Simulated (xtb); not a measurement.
C₆H₁₇N₂Si, charge +1, singlet, at a GFN2-xTB geometry of the parent state (a state made from the parent by changing its charge); GFN0-xTB in xtb 6.7.1.

Input for xtb:
```
$ xtb mol.xyz --gfn 0 --chrg 1 --uhf 0 --json

# file mol.xyz
26

C      0.25366984     1.53643358     1.62336986
Si     0.10184553     0.57715978     0.05179822
C      0.26386120     1.72617897    -1.45996569
N     -1.41665354    -0.27679414    -0.11924646
C     -2.59400151     0.37539461    -0.62058099
C     -1.73362300    -1.36142921     0.77178281
N      1.25984090    -0.71239725     0.10144041
C      2.55517453    -0.51112143     0.69150995
C      1.27171034    -1.74932415    -0.89911921
H      0.00927422     2.58337380     1.67580067
H      0.29825445     1.05028802     2.58349626
H     -0.35857494     2.61015670    -1.37187057
H     -0.00167767     1.22099954    -2.38376509
H      1.29036193     2.06528291    -1.55661148
H     -3.22054656    -0.34765693    -1.15245346
H     -2.31392423     1.16790131    -1.30631951
H     -3.19623104     0.80910193     0.18839840
H     -0.81325810    -1.79744963     1.14639509
H     -2.30320628    -2.12830908     0.23725211
H     -2.33871686    -1.02340860     1.62202806
H      2.48515752     0.25852465     1.45509535
H      3.30062962    -0.19612082    -0.05086734
H      2.90697925    -1.44157892     1.14832838
H      1.57720845    -2.69924582    -0.44744605
H      1.97345564    -1.52206732    -1.71246483
H      0.27591702    -1.86248333    -1.31750929
```

What the program printed (banner, timings and long lists left out):

```
   ID    Z sym.   atoms
    1    6 C      1, 3, 5, 6, 8, 9
    2   14 Si     2
    3    7 N      4, 7
    4    1 H      10-26

           -------------------------------------------------
          |                Calculation Setup                |
           -------------------------------------------------

           -------------------------------------------------
          |                 G F N 0 - x T B                 |
           -------------------------------------------------

          ...................................................
          :                      SETUP                      :
          :.................................................:
          :  # basis functions                  76          :
          :  # atomic orbitals                  75          :
          :  # shells                           53          :
          :  # electrons                        54          :
          :  electronic temp.          300.0000000     K    :
          :  accuracy                    1.0000000          :
          :  -> integral cutoff          0.2500000E+02      :
          :  -> integral neglect         0.1000000E-07      :
          ...................................................

         :::::::::::::::::::::::::::::::::::::::::::::::::::::
         ::                     SUMMARY                     ::
         :::::::::::::::::::::::::::::::::::::::::::::::::::::
         :: total energy             -28.128327616880 Eh    ::
         :: gradient norm              0.031247594308 Eh/a0 ::
         :: HOMO-LUMO gap              0.886166738685 eV    ::
         ::.................................................::
         :: H0 energy                -29.645081956253 Eh    ::
         :: repulsion energy           0.430650645378 Eh    ::
         :: electrostat energy         1.146432349442 Eh    ::
         :: -> Gsolv                   0.000000000000 Eh    ::
         ::    -> Gsasa                0.000000000000 Eh    ::
         ::    -> Gshift               0.000000000000 Eh    ::
         :: dispersion energy         -0.009994594552 Eh    ::
         :: short-range corr.         -0.050334060895 Eh    ::
         :: add. restraining           0.000000000000 Eh    ::
         :: total charge               1.000000000000 e     ::
         :::::::::::::::::::::::::::::::::::::::::::::::::::::

           -------------------------------------------------
          |                Property Printout                |
           -------------------------------------------------

    * Orbital Energies and Occupations

         #    Occupation            Energy/Eh            Energy/eV
      -------------------------------------------------------------
         1        2.0000           -0.7053312             -19.1930
       ...           ...                  ...                  ...
        15        2.0000           -0.5314511             -14.4615
        16        2.0000           -0.5268239             -14.3356
        17        2.0000           -0.5253477             -14.2954
        18        2.0000           -0.5206768             -14.1683
        19        2.0000           -0.5204234             -14.1614
        20        2.0000           -0.5129392             -13.9578
        21        2.0000           -0.5040297             -13.7153
        22        2.0000           -0.5031228             -13.6907
        23        2.0000           -0.4792221             -13.0403
        24        2.0000           -0.4693704             -12.7722
        25        2.0000           -0.4458816             -12.1331
        26        2.0000           -0.4201842             -11.4338
        27        2.0000           -0.4154317             -11.3045 (HOMO)
        28                         -0.3828657             -10.4183 (LUMO)
        29                         -0.1897662              -5.1638
        30                         -0.1846421              -5.0244
        31                         -0.1747525              -4.7553
        32                         -0.1569423              -4.2706
        33                         -0.1546655              -4.2087
        34                         -0.1485316              -4.0418
        35                         -0.1404727              -3.8225
        36                         -0.1350257              -3.6742
        37                         -0.1333279              -3.6280
        38                         -0.1135863              -3.0908
       ...                                ...                  ...
        75                          0.7132143              19.4075
      -------------------------------------------------------------
                  HL-Gap            0.0325660 Eh            0.8862 eV
             Fermi-level            0.0000000 Eh            0.0000 eV

     #   Z          covCN         q      C6AA      α(0)
     1   6 C        2.733    -0.599    50.441    11.590
     2  14 Si       3.551     0.862   127.141    20.959
     3   6 C        3.649    -0.673    42.662     9.486
     4   7 N        2.635    -0.711    38.055     9.236
     5   6 C        3.734     0.037    22.421     6.838
     6   6 C        3.742     0.039    22.363     6.827
     7   7 N        2.636    -0.717    38.277     9.263
     8   6 C        3.743     0.033    22.476     6.844
     9   6 C        3.738     0.040    22.357     6.827
    10   1 H        0.926     0.264     0.826     1.421
    11   1 H        0.926     0.268     0.811     1.408
    12   1 H        0.925     0.231     0.956     1.529
    13   1 H        0.925     0.242     0.907     1.489
    14   1 H        0.925     0.240     0.916     1.496
    15   1 H        0.924     0.126     1.563     1.955
    16   1 H        0.925     0.105     1.736     2.060
    17   1 H        0.924     0.114     1.659     2.014
    18   1 H        0.925     0.135     1.496     1.912
    19   1 H        0.924     0.120     1.610     1.984
    20   1 H        0.924     0.113     1.667     2.019
    21   1 H        0.925     0.124     1.579     1.965
    22   1 H        0.923     0.113     1.672     2.022
    23   1 H        0.924     0.127     1.557     1.951
    24   1 H        0.924     0.121     1.609     1.984
    25   1 H        0.923     0.111     1.690     2.033
    26   1 H        0.925     0.132     1.521     1.928

 Mol. C6AA /au·bohr⁶  :       5751.412170
 Mol. C8AA /au·bohr⁸  :     156642.564604
 Mol. α(0) /au        :        119.043239

Wiberg/Mayer (AO) data.
largest (>0.10) Wiberg bond orders for each atom

 ---------------------------------------------------------------------------
     #   Z sym  total        # sym  WBO       # sym  WBO       # sym  WBO
 ---------------------------------------------------------------------------
     1   6 C    3.123 --    10 H    0.975    11 H    0.973     2 Si   0.927
                             4 N    0.164
     2  14 Si   3.948 --     3 C    0.954     4 N    0.948     1 C    0.927
                             7 N    0.904
     3   6 C    3.901 --    12 H    0.965    13 H    0.963    14 H    0.960
                             2 Si   0.954
     4   7 N    3.138 --     5 C    0.988     6 C    0.986     2 Si   0.948
                             1 C    0.164
     5   6 C    3.945 --     4 N    0.988    16 H    0.976    17 H    0.974
                            15 H    0.973
     6   6 C    3.946 --     4 N    0.986    18 H    0.975    20 H    0.975
                            19 H    0.974
     7   7 N    2.958 --     8 C    0.983     9 C    0.981     2 Si   0.904
     8   6 C    3.945 --     7 N    0.983    23 H    0.978    22 H    0.977
                            21 H    0.970
     9   6 C    3.946 --     7 N    0.981    24 H    0.978    25 H    0.978
                            26 H    0.976
    10   1 H    0.992 --     1 C    0.975
    11   1 H    0.991 --     1 C    0.973
    12   1 H    0.983 --     3 C    0.965
    13   1 H    0.983 --     3 C    0.963
    14   1 H    0.986 --     3 C    0.960
    15   1 H    0.986 --     5 C    0.973
    16   1 H    0.981 --     5 C    0.976
    17   1 H    0.983 --     5 C    0.974
    18   1 H    0.988 --     6 C    0.975
    19   1 H    0.986 --     6 C    0.974
    20   1 H    0.983 --     6 C    0.975
    21   1 H    0.983 --     8 C    0.970
    22   1 H    0.983 --     8 C    0.977
    23   1 H    0.986 --     8 C    0.978
    24   1 H    0.986 --     9 C    0.978
    25   1 H    0.983 --     9 C    0.978
    26   1 H    0.987 --     9 C    0.976
 ---------------------------------------------------------------------------

Topologies differ in total number of bonds
Writing topology from bond orders to xtbtopo.mol

 dipole moment from electron density (au)
     X       Y       Z
   0.0307   2.6939   2.6246  total (Debye):    9.560

           -------------------------------------------------
          | TOTAL ENERGY              -28.128327616880 Eh   |
          | GRADIENT NORM               0.031247594308 Eh/α |
          | HOMO-LUMO GAP               0.886166738685 eV   |
           -------------------------------------------------

normal termination of xtb
```
